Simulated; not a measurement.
The gradient vanishes at this geometry of SiH2F.

```xyz
4

Si     0.0436     0.0755     0.2799
H      1.4051    -0.0086    -0.2908
H     -0.7100     1.2125    -0.2908
F     -0.7386    -1.2794    -0.0867
```
Charge 0, spin multiplicity 2.

Task: Is this stationary point a minimum or a saddle point for frozen-core MP2/def2-TZVP, unrestricted as run? Give the evidence from the Hessian.

Result: Minimum. Harmonic wavenumbers (cm⁻¹): 724, 825, 886, 957, 2266, 2298. At this point <S²> of the reference = 0.75.
